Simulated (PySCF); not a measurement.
Isomers of C7H10P2S, mass 187.998 u with the commonest isotopes. Method: PBE0/pcSseg-1 in PySCF (dipole) on a GFN2-xTB geometry, gas phase. One conformer each, none proved a minimum here; rigid rotors.

Task: Order these by dipole moment, largest first.
A. `[CH3:1][S:2][c:3]1[cH:4][p:5][c:6]([CH3:7])[p:8][c:9]1[CH3:10]` with C1–S2–C3–C4 0°
B. `[CH3:1][P@H:2](=[S:3])[c:4]1[cH:5][cH:6][cH:7][cH:8][c:9]1[PH2:10]` with C1–P2–C4–C5 39°, C8–C9–P10–H 121° and 27°
C. `[CH3:1][CH2:2][c:3]1[cH:4][p:5][cH:6][c:7]([S:8][CH3:9])[p:10]1` with C1–C2–C3–C4 -95°, C6–C7–S8–C9 180°

Result: B (4.26 D), C (1.95 D), A (1.68 D).

Task: Order these by out-of-plane moment Σ m c² = (Ia + Ib − Ic)/2, largest first.
A. `[CH3:1][S:2][c:3]1[cH:4][p:5][c:6]([CH3:7])[p:8][c:9]1[CH3:10]` with C1–S2–C3–C4 0°
B. `[CH3:1][CH2:2][c:3]1[cH:4][p:5][cH:6][c:7]([S:8][CH3:9])[p:10]1` with C1–C2–C3–C4 -95°, C6–C7–S8–C9 180°
C. `[CH3:1][P@H:2](=[S:3])[c:4]1[cH:5][cH:6][cH:7][cH:8][c:9]1[PH2:10]` with C1–P2–C4–C5 39°, C8–C9–P10–H 121° and 27°

Result: C (96.31 u·Å²), B (25.05 u·Å²), A (4.74 u·Å²).

Task: Order these by rotational constant A, smallest first.
A. `[CH3:1][S:2][c:3]1[cH:4][p:5][c:6]([CH3:7])[p:8][c:9]1[CH3:10]` with C1–S2–C3–C4 0°
B. `[CH3:1][CH2:2][c:3]1[cH:4][p:5][cH:6][c:7]([S:8][CH3:9])[p:10]1` with C1–C2–C3–C4 -95°, C6–C7–S8–C9 180°
C. `[CH3:1][P@H:2](=[S:3])[c:4]1[cH:5][cH:6][cH:7][cH:8][c:9]1[PH2:10]` with C1–P2–C4–C5 39°, C8–C9–P10–H 121° and 27°

Result: C (1153 MHz), B (1189 MHz), A (1489 MHz).

```
             SMILES  point group  Ia (u·Å²)  Ib (u·Å²)  Ic (u·Å²)      κ  μa (D)  μb (D)  μc (D)
     CSc1cpc(C)pc1C            –     339.47     834.36    1164.35  -0.67    1.45    0.85    0.07
     CCc1cpcc(SC)p1           C1     425.08     787.53    1162.51  -0.45    0.51    1.89    0.08
C[P@H](=S)c1ccccc1P           C1     438.48     732.91     978.77  -0.46    3.05    1.80    2.37
```

Run times: 3 timed runs behind this (PBE0/pcSseg-1 NMR shielding; inputs of 20 atoms) took 56 s to 3.4 min of wall time each, on one thread of Arm Neoverse V1 or Intel Xeon Platinum 8259CL (where recorded). Some hosts were shared, so the times are rough.
